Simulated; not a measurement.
CCl2NSi (`N#C[Si](Cl)Cl`) radical. Charge 0, multiplicity 2.

```xyz
5

N     1.203    1.121    1.637
C     0.520    0.555    0.900
Si   -0.703   -0.352   -0.129
Cl   -1.143    0.802   -1.740
Cl    0.124   -2.126   -0.667
```

(1) Give the diagnostics of a CCSD(T)/def2-TZVPP run (frozen core). (Estimate.)

Results:

(1) The program gave: T1 = 0.0174, largest single amplitude 0.033, largest double 0.024, (T) share of the correlation energy 4.8 %, 12 CCSD cycles. ⟨S²⟩ of the UHF reference is 0.778 against 0.75 for a pure state. T1 lies under the customary mark of 0.045 for open shells.
